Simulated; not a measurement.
Consider the ligand exchange at a B–O bond: `CCB(O)O[SiH3]` + NH₃ → `CCB(N)O` + silanol.

Computed with an electronic-structure code on PBE0-D4/def2-TZVP structures; ΔE is electronic, products minus reactants. CBS: MP2 limit from def2 TZ/QZ plus the TZ coupled-cluster correction, frozen cores. This one scheme is used for every species. DFT in def2-TZVPP. B3LYP here is the variant with VWN-RPA as its local correlation; programs differ in this. One conformer a species, not always the lowest.

`CCB(O)O[SiH3]`:

```xyz
15

C     1.462   -1.524   -0.975
C     0.832   -0.329   -0.273
B    -0.732   -0.374   -0.115
O    -1.432   -1.436   -0.595
O    -1.437    0.634    0.500
Si   -0.978    2.051    1.200
H     1.067   -1.640   -1.986
H     1.247   -2.452   -0.441
H     2.548   -1.424   -1.048
H     1.269   -0.202    0.727
H     1.091    0.600   -0.799
H    -2.376   -1.343   -0.436
H    -0.051    1.799    2.334
H    -2.207    2.710    1.698
H    -0.304    2.930    0.209
```

NH₃:

```xyz
4

N    -0.054   -0.199    0.192
H     0.827   -0.362   -0.281
H    -0.771   -0.160   -0.522
H    -0.001    0.721    0.611
```

`CCB(N)O`:

Z-matrix (Å, degrees):
```
C
C 1 1.527
H 1 1.094 2 111.3
H 1 1.093 2 111.8 3 120.2
H 1 1.092 2 110.9 3 -119.2
B 2 1.578 1 114.1 3 63.5
H 2 1.096 1 110.1 3 -61.6
H 2 1.098 1 109.0 3 -176.8
O 6 1.377 2 117.2 1 43.2
N 6 1.410 2 121.2 1 -137.6
H 9 0.959 6 114.4 2 179.4
H 10 1.004 6 121.7 2 1.3
H 10 1.005 6 124.9 2 -177.5
```

`O[SiH3]`:

Z-matrix (Å, degrees):
```
Si
O 1 1.648
H 1 1.489 2 111.7
H 1 1.489 2 111.7 3 120.9
H 1 1.481 2 105.9 3 -119.6
H 2 0.957 1 117.9 3 -60.5
```

```json
{"level": "B3LYP-D4", "ΔE (eV)": "0.39"}
{"level": "ωB97X-V", "ΔE (eV)": "0.38"}
{"level": "ωB97M-V", "ΔE (eV)": "0.38"}
{"level": "PBE", "ΔE (eV)": "0.30"}
{"level": "HF/def2-TZVPP", "ΔE (eV)": "0.41"}
{"level": "SCS-MP2/def2-TZVPP", "ΔE (eV)": "0.38"}
{"level": "CCSD/def2-TZVPP", "ΔE (eV)": "0.39"}
{"level": "CCSD(T)/def2-TZVPP", "ΔE (eV)": "0.40"}
```

Problem. What does CCSD(T)/CBS give? (An estimate is asked.)

Solution. The calculation gave: +0.39 eV. The listed levels differ from it by 0.00, -0.01, -0.01, -0.09, 0.02, -0.01, 0.00, 0.01 eV.

Largest T1 diagnostic among the species: 0.012.

The D4 term adds +0.06 eV with B3LYP and +0.04 eV with PBE0; it sums over pairs of atoms, weighted by their polarisabilities, and B3LYP, whose exchange is more repulsive, gets the larger term.

CCSD(T)/CBS has its own doubt, a few kJ/mol and more with outer-core shells, so smaller differences from it don't rank the levels.

Wall-clock times of runs on species here (4 to 15 atoms): PBE0-D4/def2-TZVPP single point (4 runs), 0.46 to 22 s each on 2 to 4 threads, plus one NVIDIA H100 GPU for one of the runs; wB97X-V/def2-TZVPP single point (4 runs), 1.9 to 54 s each on 2 to 4 threads, plus one NVIDIA H100 GPU for one of the runs; PBE0-D4/def2-TZVP relaxation (4 runs), 2.4 to 89 s each on 2 to 4 threads, plus one NVIDIA H100 GPU for one of the runs; CCSD(T)/def2-TZVPP single point (4 runs), 1.6 to 79 s each on 2 to 4 threads, plus one NVIDIA H100 GPU for one of the runs. The processor was AMD EPYC 7R13 (where recorded). Some hosts and some GPUs were shared, so the times are rough. The program was a development build.
